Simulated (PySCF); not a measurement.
PySCF input file for AlH₆NO₂Si, SMILES N[SiH2][Al]([OH])[OH], PBE/def2-TZVP. Geometry: B3LYP-D3(BJ)/def2-SVP. The structure was generated by enumeration; whether it is a known compound was not checked. One conformer was computed; it need not be the lowest.

```python
import numpy as np
from pyscf import gto, scf, dft, lo
from pyscf.data import radii
from pyscf.prop.polarizability import rks as pol

mol = gto.M(
    atom='''
    Si   -1.29298809   -0.76320960    0.41623751
    N    -2.34615963    0.62084752    0.24738426
    Al    0.92225084    0.05185453   -0.14409188
    O     2.32795766   -0.71336069    0.44233363
    O     0.94115340    1.42330143   -1.16340541
    H    -1.37896980   -1.25317066    1.82726199
    H    -1.65263925   -1.96142314   -0.42520304
    H    -3.34433490    0.52550554    0.41548239
    H    -2.17759883    1.24737174   -0.53475833
    H     3.25524030   -0.50613440    0.30303114
    H     1.68110357    1.93321770   -1.50306062
    ''',
    basis='def2-TZVP',
    charge=0,
    spin=0,
    max_memory=1600,
    verbose=4,
)
mf = dft.RKS(mol, xc='pbe').density_fit(auxbasis='def2-universal-jkfit')
mf.grids.level = 3
mf.conv_tol = 1e-10
mf.max_cycle = 100
mf.kernel()
mf.analyze()

# [left out here: the lines that compute and print the populations, bond orders and multipoles]
```

It prints:

```
PySCF version 2.14.0

[INPUT] verbose = 4
[INPUT] num. atoms = 11
[INPUT] num. electrons = 56
[INPUT] charge = 0
[INPUT] spin (= nelec alpha-beta = 2S) = 0
[INPUT] symmetry False subgroup None
[INPUT] Mole.unit = angstrom
[INPUT] Symbol           X                Y                Z      unit          X                Y                Z       unit  Magmom
[INPUT]  1 Si    -1.292988090000  -0.763209600000   0.416237510000 AA   -2.443393372424  -1.442257119639   0.786574896671 Bohr   0.0
[INPUT]  2 N     -2.346159630000   0.620847520000   0.247384260000 AA   -4.433599145211   1.173231777915   0.467488498928 Bohr   0.0
[INPUT]  3 Al     0.922250840000   0.051854530000  -0.144091880000 AA    1.742801505750   0.097990860018  -0.272294189974 Bohr   0.0
[INPUT]  4 O      2.327957660000  -0.713360690000   0.442333630000 AA    4.399202406983  -1.348056332131   0.835889416385 Bohr   0.0
[INPUT]  5 O      0.941153400000   1.423301430000  -1.163405410000 AA    1.778522167203   2.689649895402  -2.198517596737 Bohr   0.0
[INPUT]  6 H     -1.378969800000  -1.253170660000   1.827261990000 AA   -2.605875256046  -2.368149334740   3.453024718928 Bohr   0.0
[INPUT]  7 H     -1.652639250000  -1.961423140000  -0.425203040000 AA   -3.123035565207  -3.706552548984  -0.803517292932 Bohr   0.0
[INPUT]  8 H     -3.344334900000   0.525505540000   0.415482390000 AA   -6.319877029825   0.993061547542   0.785147926680 Bohr   0.0
[INPUT]  9 H     -2.177598830000   1.247371740000  -0.534758330000 AA   -4.115065397873   2.357190964122  -1.010546786530 Bohr   0.0
[INPUT] 10 H      3.255240300000  -0.506134400000   0.303031140000 AA    6.151512636647  -0.956455398221   0.572645861815 Bohr   0.0
[INPUT] 11 H      1.681103570000   1.933217700000  -1.503060620000 AA    3.176825334329   3.653251992162  -2.840372920419 Bohr   0.0

nuclear repulsion = 272.518790430029
number of shells = 83
number of NR pGTOs = 312
number of NR cGTOs = 203
basis = def2-TZVP
ecp = {}


[settings echo left out]
[...]
MO #159 energy= 4.17793310697751   occ= 0
MO #160 energy= 4.22605784098042   occ= 0
MO #161 energy= 4.31391304060127   occ= 0
MO #162 energy= 4.61036777484816   occ= 0
MO #163 energy= 4.63095387008483   occ= 0
MO #164 energy= 4.72973319683586   occ= 0
MO #165 energy= 4.88688861002839   occ= 0
MO #166 energy= 4.92865981083151   occ= 0
MO #167 energy= 5.00172145717735   occ= 0
MO #168 energy= 5.01274668558918   occ= 0
MO #169 energy= 5.01725648031892   occ= 0
MO #170 energy= 5.01963590530577   occ= 0
MO #171 energy= 5.0605365431032    occ= 0
MO #172 energy= 5.06394285347191   occ= 0
MO #173 energy= 5.06590755267159   occ= 0
MO #174 energy= 5.09511403726602   occ= 0
MO #175 energy= 5.20546474145582   occ= 0
MO #176 energy= 5.29627376749666   occ= 0
MO #177 energy= 5.33436536402182   occ= 0
MO #178 energy= 5.34646884991184   occ= 0
MO #179 energy= 5.35845986463074   occ= 0
MO #180 energy= 5.54946080839821   occ= 0
MO #181 energy= 6.04766864108702   occ= 0
MO #182 energy= 6.06545754383018   occ= 0
MO #183 energy= 6.12941844440219   occ= 0
MO #184 energy= 6.20360038021551   occ= 0
MO #185 energy= 6.20872410923666   occ= 0
MO #186 energy= 6.22477205821569   occ= 0
MO #187 energy= 6.35802439981293   occ= 0
MO #188 energy= 6.3671416392769    occ= 0
MO #189 energy= 6.39903856455092   occ= 0
MO #190 energy= 6.43517746352057   occ= 0
MO #191 energy= 6.45955643579442   occ= 0
MO #192 energy= 6.56188785169812   occ= 0
MO #193 energy= 6.62811345782119   occ= 0
MO #194 energy= 6.88691203362447   occ= 0
MO #195 energy= 6.99048520788027   occ= 0
MO #196 energy= 7.75477748974878   occ= 0
MO #197 energy= 9.03561381465329   occ= 0
MO #198 energy= 9.45105203157101   occ= 0
MO #199 energy= 9.60894758026613   occ= 0
MO #200 energy= 10.799045505424    occ= 0
MO #201 energy= 31.3695111131765   occ= 0
MO #202 energy= 43.0365523021685   occ= 0
MO #203 energy= 43.0872914488951   occ= 0
 ** Mulliken pop on meta-lowdin orthogonal AOs  **
 ** Mulliken pop  **
pop of  0 Si 1s           1.99998
pop of  0 Si 2s           1.99957
pop of  0 Si 3s           1.08631
pop of  0 Si 4s           0.00248
pop of  0 Si 5s           0.00032
pop of  0 Si 2px          1.99979
pop of  0 Si 2py          1.99979
pop of  0 Si 2pz          1.99979
pop of  0 Si 3px          0.85978
pop of  0 Si 3py          0.73835
pop of  0 Si 3pz          0.88705
pop of  0 Si 4px          0.00503
pop of  0 Si 4py          0.00715
pop of  0 Si 4pz          0.00753
pop of  0 Si 5px          0.00070
pop of  0 Si 5py          0.00083
pop of  0 Si 5pz          0.00040
pop of  0 Si 6px          0.00009
pop of  0 Si 6py          0.00013
pop of  0 Si 6pz          0.00008
pop of  0 Si 3dxy         0.00542
pop of  0 Si 3dyz         0.01083
pop of  0 Si 3dz^2        0.00614
pop of  0 Si 3dxz         0.00589
pop of  0 Si 3dx2-y2      0.01159
pop of  0 Si 4dxy         0.00158
pop of  0 Si 4dyz         0.00176
pop of  0 Si 4dz^2        0.00154
pop of  0 Si 4dxz         0.00058
pop of  0 Si 4dx2-y2      0.00111
pop of  0 Si 4f-3         0.00060
pop of  0 Si 4f-2         0.00007
pop of  0 Si 4f-1         0.00062
pop of  0 Si 4f+0         0.00066
pop of  0 Si 4f+1         0.00010
pop of  0 Si 4f+2         0.00036
pop of  0 Si 4f+3         0.00057
pop of  1 N 1s            1.99989
pop of  1 N 2s            1.34255
pop of  1 N 3s            0.00243
pop of  1 N 4s            0.00164
pop of  1 N 5s            0.00011
pop of  1 N 2px           1.30179
pop of  1 N 2py           1.46139
pop of  1 N 2pz           1.55321
pop of  1 N 3px           0.00302
pop of  1 N 3py           0.01114
pop of  1 N 3pz           0.01647
pop of  1 N 4px           0.00054
pop of  1 N 4py           0.00115
pop of  1 N 4pz           0.00099
pop of  1 N 3dxy          0.00117
pop of  1 N 3dyz          0.00197
pop of  1 N 3dz^2         0.00193
pop of  1 N 3dxz          0.00042
pop of  1 N 3dx2-y2       0.00087
pop of  1 N 4dxy          0.00019
pop of  1 N 4dyz          0.00021
pop of  1 N 4dz^2         0.00013
pop of  1 N 4dxz          0.00009
pop of  1 N 4dx2-y2       0.00022
pop of  1 N 4f-3          0.00011
pop of  1 N 4f-2          0.00016
pop of  1 N 4f-1          0.00052
pop of  1 N 4f+0          0.00014
pop of  1 N 4f+1          0.00021
pop of  1 N 4f+2          0.00024
pop of  1 N 4f+3          0.00050
pop of  2 Al 1s           1.99997
pop of  2 Al 2s           1.99936
pop of  2 Al 3s           0.79886
pop of  2 Al 4s           0.00475
pop of  2 Al 5s           0.00029
pop of  2 Al 2px          1.99974
pop of  2 Al 2py          1.99972
pop of  2 Al 2pz          1.99970
pop of  2 Al 3px          0.53006
pop of  2 Al 3py          0.36365
pop of  2 Al 3pz          0.33545
pop of  2 Al 4px          0.00891
pop of  2 Al 4py          0.00588
pop of  2 Al 4pz          0.00389
pop of  2 Al 5px          0.00103
pop of  2 Al 5py          0.00038
pop of  2 Al 5pz          0.00026
pop of  2 Al 6px          0.00034
pop of  2 Al 6py          0.00047
pop of  2 Al 6pz          0.00031
pop of  2 Al 3dxy         0.00995
pop of  2 Al 3dyz         0.00547
pop of  2 Al 3dz^2        0.01033
pop of  2 Al 3dxz         0.00760
pop of  2 Al 3dx2-y2      0.00911
pop of  2 Al 4dxy         0.00123
pop of  2 Al 4dyz         0.00104
pop of  2 Al 4dz^2        0.00059
pop of  2 Al 4dxz         0.00098
pop of  2 Al 4dx2-y2      0.00156
pop of  2 Al 4f-3         0.00091
pop of  2 Al 4f-2         0.00112
pop of  2 Al 4f-1         0.00069
pop of  2 Al 4f+0         0.00029
pop of  2 Al 4f+1         0.00050
pop of  2 Al 4f+2         0.00086
pop of  2 Al 4f+3         0.00081
pop of  3 O 1s            1.99993
pop of  3 O 2s            1.62674
pop of  3 O 3s            0.00269
pop of  3 O 4s            0.00073
pop of  3 O 5s            0.00011
pop of  3 O 2px           1.44039
pop of  3 O 2py           1.82540
pop of  3 O 2pz           1.82962
pop of  3 O 3px           0.00348
pop of  3 O 3py           0.00526
pop of  3 O 3pz           0.00539
pop of  3 O 4px           0.00060
pop of  3 O 4py           0.00045
pop of  3 O 4pz           0.00030
pop of  3 O 3dxy          0.00186
pop of  3 O 3dyz          0.00143
pop of  3 O 3dz^2         0.00155
pop of  3 O 3dxz          0.00102
pop of  3 O 3dx2-y2       0.00189
pop of  3 O 4dxy          0.00024
pop of  3 O 4dyz          0.00018
pop of  3 O 4dz^2         0.00016
pop of  3 O 4dxz          0.00016
pop of  3 O 4dx2-y2       0.00016
pop of  3 O 4f-3          0.00029
pop of  3 O 4f-2          0.00002
pop of  3 O 4f-1          0.00003
pop of  3 O 4f+0          0.00012
pop of  3 O 4f+1          0.00023
pop of  3 O 4f+2          0.00014
pop of  3 O 4f+3          0.00032
pop of  4 O 1s            1.99993
pop of  4 O 2s            1.62950
pop of  4 O 3s            0.00297
pop of  4 O 4s            0.00073
pop of  4 O 5s            0.00011
pop of  4 O 2px           1.65274
pop of  4 O 2py           1.68378
pop of  4 O 2pz           1.76162
pop of  4 O 3px           0.00410
pop of  4 O 3py           0.00506
pop of  4 O 3pz           0.00545
pop of  4 O 4px           0.00025
pop of  4 O 4py           0.00067
pop of  4 O 4pz           0.00043
pop of  4 O 3dxy          0.00191
pop of  4 O 3dyz          0.00158
pop of  4 O 3dz^2         0.00099
pop of  4 O 3dxz          0.00131
pop of  4 O 3dx2-y2       0.00179
pop of  4 O 4dxy          0.00010
pop of  4 O 4dyz          0.00032
pop of  4 O 4dz^2         0.00014
pop of  4 O 4dxz          0.00008
pop of  4 O 4dx2-y2       0.00023
pop of  4 O 4f-3          0.00025
pop of  4 O 4f-2          0.00029
pop of  4 O 4f-1          0.00016
pop of  4 O 4f+0          0.00014
pop of  4 O 4f+1          0.00005
pop of  4 O 4f+2          0.00017
pop of  4 O 4f+3          0.00008
pop of  5 H 1s            1.07447
pop of  5 H 2s            0.00294
pop of  5 H 3s            0.00095
pop of  5 H 2px           0.00013
pop of  5 H 2py           0.00033
pop of  5 H 2pz           0.00280
pop of  6 H 1s            1.09936
pop of  6 H 2s            0.00340
pop of  6 H 3s            0.00199
pop of  6 H 2px           0.00047
pop of  6 H 2py           0.00195
pop of  6 H 2pz           0.00112
pop of  7 H 1s            0.75740
pop of  7 H 2s            0.00504
pop of  7 H 3s            0.00389
pop of  7 H 2px           0.00061
pop of  7 H 2py           0.00077
pop of  7 H 2pz           0.00102
pop of  8 H 1s            0.75009
pop of  8 H 2s            0.00502
pop of  8 H 3s            0.00397
pop of  8 H 2px           0.00025
pop of  8 H 2py           0.00102
pop of  8 H 2pz           0.00123
pop of  9 H 1s            0.64196
pop of  9 H 2s            0.00572
pop of  9 H 3s            0.00618
pop of  9 H 2px           0.00055
pop of  9 H 2py           0.00156
pop of  9 H 2pz           0.00155
pop of  10 H 1s           0.64288
pop of  10 H 2s           0.00570
pop of  10 H 3s           0.00617
pop of  10 H 2px          0.00117
pop of  10 H 2py          0.00114
pop of  10 H 2pz          0.00134
 [note: PySCF takes these on meta-Lowdin orbitals]
 ** Mulliken atomic charges  **
charge of    0Si =      0.35544
charge of    1N =     -0.70541
charge of    2Al =      0.89394
charge of    3O =     -0.75087
charge of    4O =     -0.75693
charge of    5H =     -0.08162
charge of    6H =     -0.10829
charge of    7H =      0.23126
charge of    8H =      0.23842
charge of    9H =      0.34248
charge of   10H =      0.34159
Dipole moment(X, Y, Z, Debye):  1.07709,  1.32621, -1.22562
Mulliken charges [ 0.0949 -0.5833  0.542  -0.5106 -0.5159 -0.03   -0.0541  0.2207  0.2389
  0.2991  0.2981] spin [0. 0. 0. 0. 0. 0. 0. 0. 0. 0. 0.]
lowdin charges [ 0.0412 -0.2763 -0.1315 -0.1144 -0.1179 -0.02   -0.0334  0.1513  0.1602
  0.1709  0.17  ] spin [0. 0. 0. 0. 0. 0. 0. 0. 0. 0. 0.]
meta_lowdin charges [ 0.3554 -0.7054  0.8939 -0.7509 -0.7569 -0.0816 -0.1083  0.2313  0.2384
  0.3425  0.3416] spin [0. 0. 0. 0. 0. 0. 0. 0. 0. 0. 0.]
IAO charges [ 0.4324 -0.8274  0.989  -0.796  -0.8028 -0.1076 -0.1375  0.2633  0.2709
  0.3582  0.3574] spin [0. 0. 0. 0. 0. 0. 0. 0. 0. 0. 0.]
bond order Si1-N2: Mayer 1.166, Wiberg (Lowdin) 1.552
bond order Si1-Al3: Mayer 0.930, Wiberg (Lowdin) 1.034
bond order N2-Al3: Mayer 0.018, Wiberg (Lowdin) 0.112
bond order Al3-O4: Mayer 1.230, Wiberg (Lowdin) 1.729
bond order Al3-O5: Mayer 1.214, Wiberg (Lowdin) 1.715
bond order Si1-H6: Mayer 0.924, Wiberg (Lowdin) 0.914
bond order Si1-H7: Mayer 0.887, Wiberg (Lowdin) 0.913
bond order N2-H8: Mayer 0.915, Wiberg (Lowdin) 0.957
bond order N2-H9: Mayer 0.914, Wiberg (Lowdin) 0.950
bond order Al3-H10: Mayer 0.030, Wiberg (Lowdin) 0.109
bond order O4-H10: Mayer 0.888, Wiberg (Lowdin) 1.027
bond order Al3-H11: Mayer 0.029, Wiberg (Lowdin) 0.108
bond order O5-H11: Mayer 0.888, Wiberg (Lowdin) 1.028
dipole / D [ 1.0771  1.3262 -1.2256] traceless quadrupole (Buckingham) / D A [[13.3959  3.7191 -3.013 ]
 [ 3.7191 -7.2093 -0.436 ]
 [-3.013  -0.436  -6.1866]]
ESP charges [ 0.3329 -0.9284  0.801  -0.8155 -0.7601 -0.0741 -0.1332  0.3859  0.3531
  0.4338  0.4045]
Isotropic polarizability 71.1364514215
Polarizability anisotropy 18.3322943189
```

The calculation finished and met its thresholds. The polarizabilities are in bohr³. The printed anisotropy is formed from the diagonal elements of the tensor alone (xx 82.72, yy 68.71, zz 61.97), so it depends on how the molecule is oriented. The off-diagonal elements (xy 2.60, xz -3.44, yz -4.92) are not small here, and the true, rotation-invariant anisotropy, which includes them, is larger.

Cost: around 92 core-seconds (rough).
